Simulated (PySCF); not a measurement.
CH6OSeSi, singlet, at a GFN2-xTB geometry; PBE0/6-31G, IEF-PCM(water) in PySCF.

Starting point, a job that works:

PySCF was given this input:
```python
from pyscf import gto, scf, dft, solvent

mol = gto.Mole()
mol.atom = '''
    Se    0.154995   -0.061964    0.765438
    O     1.220244    0.637938   -0.568352
    C     1.810561   -0.265871   -1.463236
    H     1.064339   -0.834585   -2.028129
    H     2.388379    0.348061   -2.156512
    H     2.485280   -0.963946   -0.959162
    Si   -1.804370    0.003946   -0.405954
    H    -1.688193   -0.838017   -1.597975
    H    -2.101359    1.377956   -0.796224
    H    -2.782423   -0.546224    0.522707
'''
mol.basis = '6-31g'
mol.charge = 0
mol.spin = 0
mol.verbose = 3
mol.build()

mf = dft.RKS(mol)
mf.xc = 'pbe0'
mf = mf.PCM()
mf.with_solvent.method = 'IEF-PCM'
mf.with_solvent.eps = 78.3553
mf.kernel()
```

It converges to -2806.95777 Eh.

Edit:
```diff
 mf.with_solvent.method = 'IEF-PCM'
-mf.with_solvent.eps = 78.3553
+mf.with_solvent.eps = 'water'
 mf.kernel()
```

Task: What does the program do after this edit?

Result: Eps was given the solvent's name. The run stops with an error: `TypeError: unsupported operand type(s) for -: 'str' and 'float'`.

Edit:
```diff
 mf.with_solvent.method = 'IEF-PCM'
-mf.with_solvent.eps = 78.3553
+mf.with_solvent.eps = 1.78
 mf.kernel()
```

Task: What does the program do after this edit?

Result: The optical dielectric constant of water was typed for the static one. The run ends without an error, but with the wrong result: -2806.95315 Eh against -2806.95777 Eh for the correct input (2.90 kcal/mol).
